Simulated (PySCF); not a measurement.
**Correlation energy of F⁺ (fluorine, charge +1)**

[He] 2s1 2p5, high-spin 3P determinant (an excited configuration). All numbers are calculated (PySCF 2.14, scalar relativity by spin-free X2C-1e, in ANO-RCC-VTZP). Frozen: nothing; 8 electrons correlated.

```
  level  correlation energy (mhartree)
   CCSD                        -205.98
    (T)                          -4.56
CCSD(T)                        -210.54
```

Diagnostics: T1 = 0.0055, D1 = 0.0145, largest double amplitude 0.060.

Question: Is a single reference adequate?

Answer: Yes: T1 lies below 0.03 and no double amplitude reaches 0.07.
